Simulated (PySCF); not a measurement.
PySCF input (M06-2X/def2-TZVPD):

```python
from pyscf import gto, scf, dft

mol = gto.M(
    atom='''
    I    -0.00000000   -0.00000000   -1.66521062
    I     0.00000000    0.00000000    1.66521062
    ''',
    basis='def2-tzvpd',
    ecp='def2-tzvp',
    charge=0,
    spin=0,
    verbose=4,
)

mf = dft.RKS(mol, xc='m062x').density_fit(auxbasis='def2-universal-jkfit')
mf.grids.level = 4
mf.conv_tol = 1e-9
mf.max_cycle = 100
mf.max_memory = 1500
mf.kernel()
if not mf.converged:
    mf = mf.newton()
    mf.kernel(mf.make_rdm1())
mf.analyze()
```

Output:

```
PySCF version 2.14.0

[INPUT] verbose = 4
[INPUT] num. atoms = 2
[INPUT] num. electrons = 50
[INPUT] charge = 0
[INPUT] spin (= nelec alpha-beta = 2S) = 0
[INPUT] symmetry False subgroup None
[INPUT] Mole.unit = angstrom
[INPUT] Symbol           X                Y                Z      unit          X                Y                Z       unit  Magmom
[INPUT]  1 I      0.000000000000   0.000000000000  -1.665210620000 AA    0.000000000000   0.000000000000  -3.146792011517 Bohr   0.0
[INPUT]  2 I      0.000000000000   0.000000000000   1.665210620000 AA    0.000000000000   0.000000000000   3.146792011517 Bohr   0.0

nuclear repulsion = 99.3074848468718
number of shells = 38
number of NR pGTOs = 208
number of NR cGTOs = 118
basis = def2-tzvpd
ecp = def2-tzvp

******** <class 'pyscf.df.df_jk.DFRKS'> ********
method = DFRKS
initial guess = minao
damping factor = 0
level_shift factor = 0
DIIS = <class 'pyscf.scf.diis.CDIIS'>
diis_start_cycle = 1
diis_space = 8
diis_damp = 0
SCF conv_tol = 1e-09
SCF conv_tol_grad = None
SCF max_cycles = 100
direct_scf = False
XC library pyscf.dft.libxc version 7.1.2
    S. Lehtola, C. Steigemann, M. J. T. Oliveira, and M. A. L. Marques,  SoftwareX 7, 1–5 (2018)
XC functionals = m062x
    Y. Zhao and D. G. Truhlar,  Theor. Chem. Acc. 120, 215 (2008)
    Y. Zhao and D. G. Truhlar,  Theor. Chem. Acc. 120, 215 (2008)
radial grids:
    Treutler-Ahlrichs [JCP 102, 346 (1995); DOI:10.1063/1.469408] (M4) radial grids

becke partition: Becke, JCP 88, 2547 (1988); DOI:10.1063/1.454033
pruning grids: <function nwchem_prune>
grids dens level: 4
symmetrized grids: False
atomic radii adjust function: <function treutler_atomic_radii_adjust>
small_rho_cutoff = 0
Set gradient conv threshold to 3.16228e-05
Initial guess from minao.
tot grids = 63176
******** <class 'pyscf.df.df.DF'> ********
auxbasis = def2-universal-jkfit
init E= -510.04425173171
  HOMO = -1.3210173834316  LUMO = -1.29818048545962  gap/eV = 0.62142
cycle= 1 E= -593.027073213458  delta_E=  -83  |g|=    4  |ddm|=   27
  HOMO = -0.097311890706813  LUMO = -0.00318645361507741  gap/eV = 2.56128
cycle= 2 E= -594.192108452841  delta_E= -1.17  |g|= 2.99  |ddm|= 9.06
  HOMO = -0.348247579543742  LUMO = -0.205835445146715  gap/eV = 3.87523
cycle= 3 E= -595.219202606814  delta_E= -1.03  |g|= 0.246  |ddm|= 2.81
  HOMO = -0.329841353008741  LUMO = -0.177828690788853  gap/eV = 4.13648
cycle= 4 E= -595.222767261121  delta_E= -0.00356  |g|= 0.229  |ddm|= 0.33
  HOMO = -0.331941891167932  LUMO = -0.180052455276693  gap/eV = 4.13312
cycle= 5 E= -595.229409010455  delta_E= -0.00664  |g|= 0.0142  |ddm|= 0.124
  HOMO = -0.333932972249099  LUMO = -0.182414312703743  gap/eV = 4.12303
cycle= 6 E= -595.229450838066  delta_E= -4.18e-05  |g|= 0.00181  |ddm|= 0.0162
  HOMO = -0.333727128356864  LUMO = -0.182135994468852  gap/eV = 4.12500
cycle= 7 E= -595.229451951136  delta_E= -1.11e-06  |g|= 0.000396  |ddm|= 0.00411
  HOMO = -0.333675262768268  LUMO = -0.182079903850108  gap/eV = 4.12512
cycle= 8 E= -595.229451983988  delta_E= -3.29e-08  |g|= 6.02e-05  |ddm|= 0.000547
  HOMO = -0.33367699532979  LUMO = -0.182081627256922  gap/eV = 4.12512
cycle= 9 E= -595.22945198542  delta_E= -1.43e-09  |g|= 5.5e-06  |ddm|= 0.000158
  HOMO = -0.333677555433451  LUMO = -0.182082060335818  gap/eV = 4.12512
cycle= 10 E= -595.229451985426  delta_E= -6.48e-12  |g|= 2.65e-07  |ddm|= 9.07e-06
  HOMO = -0.333677427936645  LUMO = -0.182081944301536  gap/eV = 4.12512
Extra cycle  E= -595.229451985427  delta_E= -7.96e-13  |g|= 1.8e-07  |ddm|= 6.75e-07
converged SCF energy = -595.229451985427
**** SCF Summaries ****
Total Energy =                        -595.229451985427204
Nuclear Repulsion Energy =              99.307484846871802
One-electron Energy =                -1233.233419508869702
Two-electron Energy =                  538.696482676570668
Two-electron Coulomb Energy =          582.884514569954604
DFT Exchange-Correlation Energy =      -44.188031893383965
HOMO-LUMO gap [eV] =                     4.125123224083540
**** MO energy ****
MO #1   energy= -7.14028474550863  occ= 2
MO #2   energy= -7.14028301325163  occ= 2
MO #3   energy= -5.13744313152342  occ= 2
MO #4   energy= -5.13744001222727  occ= 2
MO #5   energy= -5.12100149253207  occ= 2
MO #6   energy= -5.12100149253206  occ= 2
MO #7   energy= -5.12100049298571  occ= 2
MO #8   energy= -5.12100049298571  occ= 2
MO #9   energy= -2.10370527255611  occ= 2
MO #10  energy= -2.10315248188765  occ= 2
MO #11  energy= -2.09876777284387  occ= 2
MO #12  energy= -2.09876777284386  occ= 2
MO #13  energy= -2.09858600428401  occ= 2
MO #14  energy= -2.098586004284    occ= 2
MO #15  energy= -2.08503846028818  occ= 2
MO #16  energy= -2.08503773352544  occ= 2
MO #17  energy= -2.08503614935898  occ= 2
MO #18  energy= -2.08503542312032  occ= 2
MO #19  energy= -0.800868289617087 occ= 2
MO #20  energy= -0.771941875433056 occ= 2
MO #21  energy= -0.37719819698479  occ= 2
MO #22  energy= -0.357510927427078 occ= 2
MO #23  energy= -0.357510927427074 occ= 2
MO #24  energy= -0.333677427936647 occ= 2
MO #25  energy= -0.333677427936645 occ= 2
MO #26  energy= -0.182081944301536 occ= 0
MO #27  energy= 0.0103684956994528 occ= 0
MO #28  energy= 0.0239546351880114 occ= 0
MO #29  energy= 0.0239546351880171 occ= 0
MO #30  energy= 0.026399056249954  occ= 0
MO #31  energy= 0.0387372732951136 occ= 0
MO #32  energy= 0.0387372732951165 occ= 0
MO #33  energy= 0.0410347606326822 occ= 0
MO #34  energy= 0.0962837455851834 occ= 0
MO #35  energy= 0.0962845376672261 occ= 0
MO #36  energy= 0.0968655336355338 occ= 0
MO #37  energy= 0.0968655336355351 occ= 0
MO #38  energy= 0.121479403984499  occ= 0
MO #39  energy= 0.139599261454522  occ= 0
MO #40  energy= 0.139601623428306  occ= 0
MO #41  energy= 0.149812467428011  occ= 0
MO #42  energy= 0.150186650038264  occ= 0
MO #43  energy= 0.180214043030268  occ= 0
MO #44  energy= 0.180214043030273  occ= 0
MO #45  energy= 0.259554436580917  occ= 0
MO #46  energy= 0.259554436580924  occ= 0
MO #47  energy= 0.299666868261118  occ= 0
MO #48  energy= 0.308071136569527  occ= 0
MO #49  energy= 0.308071136569534  occ= 0
MO #50  energy= 0.3341651294892    occ= 0
MO #51  energy= 0.346994797485525  occ= 0
MO #52  energy= 0.346994797485544  occ= 0
MO #53  energy= 0.371454331896027  occ= 0
MO #54  energy= 0.371478568111173  occ= 0
MO #55  energy= 0.391536604276785  occ= 0
MO #56  energy= 0.391558640270464  occ= 0
MO #57  energy= 0.397345263626857  occ= 0
MO #58  energy= 0.420822997189375  occ= 0
MO #59  energy= 0.420822997189377  occ= 0
MO #60  energy= 0.481507555081506  occ= 0
MO #61  energy= 0.545580243547984  occ= 0
MO #62  energy= 0.676636957635799  occ= 0
MO #63  energy= 0.870277239411303  occ= 0
MO #64  energy= 0.870277239411306  occ= 0
MO #65  energy= 0.88118777990726   occ= 0
MO #66  energy= 0.897379332523837  occ= 0
MO #67  energy= 0.897423692645784  occ= 0
MO #68  energy= 0.910178867496925  occ= 0
MO #69  energy= 0.910221666298732  occ= 0
MO #70  energy= 0.918157526186738  occ= 0
MO #71  energy= 0.918157526186749  occ= 0
MO #72  energy= 0.918976154795407  occ= 0
MO #73  energy= 0.918976154795407  occ= 0
MO #74  energy= 0.940218602504621  occ= 0
MO #75  energy= 0.940218602504624  occ= 0
MO #76  energy= 1.01676853022914   occ= 0
MO #77  energy= 1.22261479598923   occ= 0
MO #78  energy= 1.23301172872997   occ= 0
MO #79  energy= 1.23301172872999   occ= 0
MO #80  energy= 1.26744473114927   occ= 0
MO #81  energy= 1.26744473114929   occ= 0
MO #82  energy= 1.449539542183     occ= 0
MO #83  energy= 1.51066954611806   occ= 0
MO #84  energy= 1.51066954611808   occ= 0
MO #85  energy= 1.52115420601981   occ= 0
MO #86  energy= 1.52123362429442   occ= 0
MO #87  energy= 1.54930172917935   occ= 0
MO #88  energy= 1.5493850055921    occ= 0
MO #89  energy= 1.60849820258493   occ= 0
MO #90  energy= 1.61214188986067   occ= 0
MO #91  energy= 1.61214188986068   occ= 0
MO #92  energy= 1.69732406327599   occ= 0
MO #93  energy= 3.09078714087636   occ= 0
MO #94  energy= 3.09078714087637   occ= 0
MO #95  energy= 3.09821235793926   occ= 0
MO #96  energy= 3.10953479900471   occ= 0
MO #97  energy= 3.10955102622504   occ= 0
MO #98  energy= 3.1160548882465    occ= 0
MO #99  energy= 3.11607106313063   occ= 0
MO #100 energy= 3.12898178011767   occ= 0
MO #101 energy= 3.12898178011768   occ= 0
MO #102 energy= 3.12976323851351   occ= 0
MO #103 energy= 3.12976323851352   occ= 0
MO #104 energy= 3.13016774183236   occ= 0
MO #105 energy= 3.13016774183237   occ= 0
MO #106 energy= 3.20339877733709   occ= 0
MO #107 energy= 4.2111071303998    occ= 0
MO #108 energy= 4.33384427335677   occ= 0
MO #109 energy= 34.4509484337359   occ= 0
MO #110 energy= 34.467172097831    occ= 0
MO #111 energy= 34.467172097831    occ= 0
MO #112 energy= 34.4918516159438   occ= 0
MO #113 energy= 34.4918516159438   occ= 0
MO #114 energy= 34.6509125702536   occ= 0
MO #115 energy= 42.6387892139466   occ= 0
MO #116 energy= 42.7482024317132   occ= 0
MO #117 energy= 117.495222352456   occ= 0
MO #118 energy= 117.523377967662   occ= 0

WARN: Weak orthogonality for localized orbitals 9.678452459328341e-09

 ** Mulliken pop on meta-lowdin orthogonal AOs  **
 ** Mulliken pop  **
pop of  0 I 4s            1.77137
pop of  0 I 5s            1.96793
pop of  0 I 6s            0.00760
pop of  0 I 7s            0.02836
pop of  0 I 8s            0.04230
pop of  0 I 9s            0.00664
pop of  0 I 10s           0.16603
pop of  0 I 4px           0.01995
pop of  0 I 4py           0.33688
pop of  0 I 4pz           0.33688
pop of  0 I 5px           1.60029
pop of  0 I 5py           1.68996
pop of  0 I 5pz           1.68996
pop of  0 I 6px           0.18433
pop of  0 I 6py           1.94188
pop of  0 I 6pz           1.94188
pop of  0 I 7px           0.93036
pop of  0 I 7py           0.00938
pop of  0 I 7pz           0.00938
pop of  0 I 8px           0.12068
pop of  0 I 8py           0.00759
pop of  0 I 8pz           0.00759
pop of  0 I 9px           0.11706
pop of  0 I 9py           0.00336
pop of  0 I 9pz           0.00336
pop of  0 I 4dxy          1.41236
pop of  0 I 4dyz          1.41416
pop of  0 I 4dz^2         1.41236
pop of  0 I 4dxz          1.40999
pop of  0 I 4dx2-y2       1.99435
pop of  0 I 5dxy          0.24047
pop of  0 I 5dyz          0.23839
pop of  0 I 5dz^2         0.24047
pop of  0 I 5dxz          0.25297
pop of  0 I 5dx2-y2       0.00278
pop of  0 I 6dxy          0.18215
pop of  0 I 6dyz          0.19369
pop of  0 I 6dz^2         0.18215
pop of  0 I 6dxz          0.17691
pop of  0 I 6dx2-y2       0.00271
pop of  0 I 7dxy          0.17517
pop of  0 I 7dyz          0.18890
pop of  0 I 7dz^2         0.17517
pop of  0 I 7dxz          0.16013
pop of  0 I 7dx2-y2       0.00015
pop of  0 I 4f-3          0.00000
pop of  0 I 4f-2          0.00000
pop of  0 I 4f-1          0.00016
pop of  0 I 4f+0          0.00030
pop of  0 I 4f+1          0.00016
pop of  0 I 4f+2          0.00000
pop of  0 I 4f+3          0.00000
pop of  0 I 5f-3          0.00000
pop of  0 I 5f-2          0.00000
pop of  0 I 5f-1          0.00064
pop of  0 I 5f+0          0.00167
pop of  0 I 5f+1          0.00064
pop of  0 I 5f+2          0.00000
pop of  0 I 5f+3          0.00000
pop of  1 I 4s            1.77137
pop of  1 I 5s            1.96793
pop of  1 I 6s            0.00760
pop of  1 I 7s            0.02836
pop of  1 I 8s            0.04230
pop of  1 I 9s            0.00664
pop of  1 I 10s           0.16603
pop of  1 I 4px           0.01995
pop of  1 I 4py           0.33688
pop of  1 I 4pz           0.33688
pop of  1 I 5px           1.60029
pop of  1 I 5py           1.68996
pop of  1 I 5pz           1.68996
pop of  1 I 6px           0.18433
pop of  1 I 6py           1.94188
pop of  1 I 6pz           1.94188
pop of  1 I 7px           0.93036
pop of  1 I 7py           0.00938
pop of  1 I 7pz           0.00938
pop of  1 I 8px           0.12068
pop of  1 I 8py           0.00759
pop of  1 I 8pz           0.00759
pop of  1 I 9px           0.11706
pop of  1 I 9py           0.00336
pop of  1 I 9pz           0.00336
pop of  1 I 4dxy          1.41236
pop of  1 I 4dyz          1.41416
pop of  1 I 4dz^2         1.41236
pop of  1 I 4dxz          1.40999
pop of  1 I 4dx2-y2       1.99435
pop of  1 I 5dxy          0.24047
pop of  1 I 5dyz          0.23839
pop of  1 I 5dz^2         0.24047
pop of  1 I 5dxz          0.25297
pop of  1 I 5dx2-y2       0.00278
pop of  1 I 6dxy          0.18215
pop of  1 I 6dyz          0.19369
pop of  1 I 6dz^2         0.18215
pop of  1 I 6dxz          0.17691
pop of  1 I 6dx2-y2       0.00271
pop of  1 I 7dxy          0.17517
pop of  1 I 7dyz          0.18890
pop of  1 I 7dz^2         0.17517
pop of  1 I 7dxz          0.16013
pop of  1 I 7dx2-y2       0.00015
pop of  1 I 4f-3          0.00000
pop of  1 I 4f-2          0.00000
pop of  1 I 4f-1          0.00016
pop of  1 I 4f+0          0.00030
pop of  1 I 4f+1          0.00016
pop of  1 I 4f+2          0.00000
pop of  1 I 4f+3          0.00000
pop of  1 I 5f-3          0.00000
pop of  1 I 5f-2          0.00000
pop of  1 I 5f-1          0.00064
pop of  1 I 5f+0          0.00167
pop of  1 I 5f+1          0.00064
pop of  1 I 5f+2          0.00000
pop of  1 I 5f+3          0.00000
 ** Mulliken atomic charges  **
charge of    0I =      0.00000
charge of    1I =      0.00000
Dipole moment(X, Y, Z, Debye): -0.00000, -0.00000, -0.00000
```

This state (charge 0, singlet) is run at the relaxed geometry of the species with charge -1 and multiplicity 2. The orbital-by-orbital meta-Löwdin populations should not be read as occupations of the orbitals named: the bond lies along z, so px and py must be equally populated, as must dxy and dx2-y2, and the printed rows are not.
